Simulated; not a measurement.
Reactions of C$_{7}$H$_{9}$N, SMILES `CNc1ccccc1`.

Calculated with an electronic-structure code (gas phase, PBE0-D4/def2-TZVP geometries, no zero-point term in ΔE). CCSD(T)/CBS adds triple-zeta CCSD(T) − MP2 to the extrapolated MP2 energy (def2 sets, frozen cores). This one scheme is used for every species, atoms too. For atomizations the MP2-based limit and the directly extrapolated one differ by several kJ/mol either way, and by 10 to 25 for some Ge, Se and Sn compounds, so smaller differences from it don't rank the levels. Functionals use def2-TZVPP. Open shells (•) are unrestricted, without spin–orbit coupling. Spin–orbit coupling would lower the free atoms: a little for C. Each species was taken in one conformer, which may not be the lowest.

```
                                     reaction  ωB97M-V (kJ/mol)  PBE-D4 (kJ/mol)
   `CNc1ccccc1` + HCl → `Clc1ccccc1` + CH₃NH₂                24               27
                  `CNc1ccccc1` → `Cc1ccncc1C`               -20              -16
                `CNc1ccccc1` → `Cc1cccc(C)n1`               -28              -24
                  `CNc1ccccc1` → `NCc1ccccc1`                -5                3
                `CNc1ccccc1` → `Cc1ccc(N)cc1`               -34              -34
                  `CNc1ccccc1` → `Cc1cccnc1C`               -23              -19
                `CNc1ccccc1` → `Cc1cncc(C)c1`               -15              -13
`CNc1ccccc1` + `N=O` → `O=Nc1ccccc1` + CH₃NH₂               -27              -33
              `CNc1ccccc1` → 7 C• + 9 H• + N•              7680             7930
                  `CNc1ccccc1` → `Cc1ccccc1N`               -39              -38
```

**Question.** Give the CCSD(T)/CBS values in the same order. (Best estimate.)

**Answer.** The program gave: 22, -21, -29, -10, -35, -24, -16, -29, 7630, -41 kJ/mol.

Largest T1 diagnostic: 0.015, for `N=O`.

Wall-clock times of runs on species here (2 to 17 atoms): PBE0-D4/def2-TZVPP single point (13 runs), 0.2 to 6.5 s each on 2 threads, plus one NVIDIA H100 GPU for 10 of the runs; PBE0-D4/def2-TZVP vibrational analysis (5 runs), 1.5 s to 2.9 min each on 2 threads, plus one NVIDIA H100 GPU for 2 of the runs. The processor was AMD EPYC 7R13 (where recorded). Some hosts and some GPUs were shared, and the program was a development build.
